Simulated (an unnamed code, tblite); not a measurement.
Series Nb(NMe)X3: gap (eV) at several levels, gas phase, relaxed structures; the unnamed code, xTB through tblite. Core potentials for Nb in the def2 sets, no spin–orbit coupling. Names give formal oxidation states. The structures are stationary points that may keep the symmetry of their start. Remarks come from the PBE and PBE0 runs and from stability tests at other levels; not every state was tested.

| species | state | geometry | GFN1-xTB | GFN2-xTB | PBE-D4/def2-SVP | PBE-D4/def2-TZVP | PBE0-D4/def2-SVP | PBE0-D4/def2-TZVP | remarks |
| --- | --- | --- | --- | --- | --- | --- | --- | --- | --- |
| Nb(NMe)Cl3 (CH3Cl3NNb) | singlet | PBE-D4/def2-SVP | 2.21 | 2.78 | 3.56 | 3.50 | 5.61 | 5.53 | restricted SCF unstable in HF |
| Nb(NMe)(NH2)3 (CH9N4Nb) | singlet | PBE0-D4/def2-SVP | 2.33 | 3.38 | 4.57 | 4.52 | 6.73 | 6.70 | – |
| Nb(NMe)(NMe2)3 (C7H21N4Nb) | singlet | PBE-D4/def2-SVP | 1.80 | 2.71 | 3.62 | 3.57 | 5.60 | 5.53 | – |

Over the 3 species that have every level, the mean is 2.11 at GFN1-xTB, 2.96 at GFN2-xTB, 3.92 at PBE-D4/def2-SVP, 3.86 at PBE-D4/def2-TZVP, 5.98 at PBE0-D4/def2-SVP, 5.92 at PBE0-D4/def2-TZVP. Orbital gaps grow with the share of exact exchange and aren't one observable across functionals.

The unnamed code was a development build.
